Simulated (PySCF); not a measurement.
Predicted microwave data (PBE0/def2-SVPD in PySCF (dipole) on a GFN2-xTB geometry, gas phase) for one isomer of C5H6F3NO:

- Rotational constants: A = 2334, B = 906.1, C = 784.9 MHz
- Dipole components: |μa| = 0.45 D, |μb| = 0.92 D, |μc| = 2.85 D
- Inertial defect: -130.37 u·Å²
- κ: -0.84

**Question.** Which structure is it? (One computed conformer of each.)
A. `[H]/[N:1]=[C:2]1\[CH2:3][CH2:4][C@@H:5]1[O:6][C:7]([F:8])([F:9])[F:10]` with C4–C5–O6–C7 -168°
B. `[H]/[N:3]=[C:2](\[CH3:1])[CH2:4][C:5](=[O:6])[C:7]([F:8])([F:9])[F:10]` with C1–C2–C4–C5 -75°, C2–C4–C5–O6 103°
C. `[F:1][C:2]([F:3])([F:4])[O:5][C@H:6]1[CH:7]=[N:8][CH2:9][CH2:10]1` with C2–O5–C6–C7 161°, O5–C6–C7–N8 128°, C7–N8–C9–C10 -7°, N8–C9–C10–C6 11°, O5–C6–C10–C9 -128°
D. `[CH3:1][NH:2][C:3](=[O:4])/[CH:5]=[CH:6]\[C:7]([F:8])([F:9])[F:10]` with C1–N2–C3–O4 -3°, N2–C3–C5–C6 -59°

**Answer.** D. It is CNC(=O)/C=C\C(F)(F)F, an asymmetric top, point group C1. The candidates at the same level (rigid rotor, commonest isotopes):

| SMILES | A (MHz) | B (MHz) | C (MHz) | μa (D) | μb (D) | μc (D) | Δ (u·Å²) | point group | rotor |
| --- | --- | --- | --- | --- | --- | --- | --- | --- | --- |
| FC(F)(F)O[C@H]1C=NCC1 | 3236 | 782.3 | 724.5 | 1.24 | 1.02 | 1.04 | -104.61 | C1 | near-prolate asymmetric top |
| CNC(=O)/C=C\C(F)(F)F | 2334 | 906.1 | 784.9 | 0.45 | 0.92 | 2.85 | -130.37 | C1 | asymmetric top |
| [H]/N=C1\CC[C@@H]1OC(F)(F)F | 2567 | 965.7 | 826.9 | 4.61 | 1.14 | 0.12 | -109.02 | C1 | asymmetric top |
| [H]/N=C(\C)CC(=O)C(F)(F)F | 2070 | 1042 | 880.2 | 3.35 | 0.45 | 0.17 | -154.76 | C1 | asymmetric top |

`[H]/N=C(\C)CC(=O)C(F)(F)F` has B 15 % too high; `[H]/N=C1\CC[C@@H]1OC(F)(F)F` has A 10 % too high; `FC(F)(F)O[C@H]1C=NCC1` has A 39 % too high. No structure here is proved a minimum.

Cost: 4 timed runs behind this (TDDFT PBE0/def2-SVPD; inputs of 16 atoms) needed 67 s to 2.1 min of wall time each, on one thread of various Arm Neoverse and Intel Xeon processors. The hosts were shared with other jobs, which can slow a run.
